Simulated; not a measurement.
Excited configurations of Np+: one electron is placed in a higher orbital outside [Rn] 5f5. The ground configuration is [Rn] 5f4 6d1 7s1. Calculated with a radial shooting solver on a logarithmic mesh with Libxc functionals: Dirac Kohn-Sham, PBE, spin-unpolarised, spherical densities, point nucleus; open shells fill j = l - 1/2 first. Excitation = E - E(ground); binding = E(ion) - E, where the ion is the core of charge +2; n* = 2/sqrt(2 binding) in atomic units, and the quantum defect is n - n*.

[
 {"outer orbital": "6d3/2", "excitation (eV)": "0.474", "binding (eV)": "9.762", "n*": "2.361", "<r> (bohr)": "3.140"},
 {"outer orbital": "6f5/2", "excitation (eV)": "6.740", "binding (eV)": "3.495", "n*": "3.946", "<r> (bohr)": "8.798"},
 {"outer orbital": "7s1/2", "excitation (eV)": "-1.287", "binding (eV)": "11.522", "n*": "2.173", "<r> (bohr)": "3.839"},
 {"outer orbital": "7p1/2", "excitation (eV)": "1.826", "binding (eV)": "8.410", "n*": "2.544", "<r> (bohr)": "4.703"},
 {"outer orbital": "7d3/2", "excitation (eV)": "5.669", "binding (eV)": "4.567", "n*": "3.452", "<r> (bohr)": "7.887"},
 {"outer orbital": "7f5/2", "excitation (eV)": "7.878", "binding (eV)": "2.357", "n*": "4.805", "<r> (bohr)": "14.99"}
]

The Delta-SCF ionisation energy is 10.235 eV (NIST Atomic Spectra Database: 11.5 eV, semi-empirical). Self-interaction in the functional shifts the binding energies and quantum defects, so they are the method's values and not measured ones. Spin polarisation and multiplet splitting are left out, so open shells lie too high by an amount that depends on their filling. A negative excitation energy means that this level of theory puts the configuration below the NIST ground configuration.

Beside tabulated values, note that spin-unpolarised runs miss the spin-polarisation part of the exchange energy of open shells.

Cost: 8 timed runs behind this needed 0.28 to 0.34 s of wall time each (median 0.32 s), on one thread (processor not recorded).
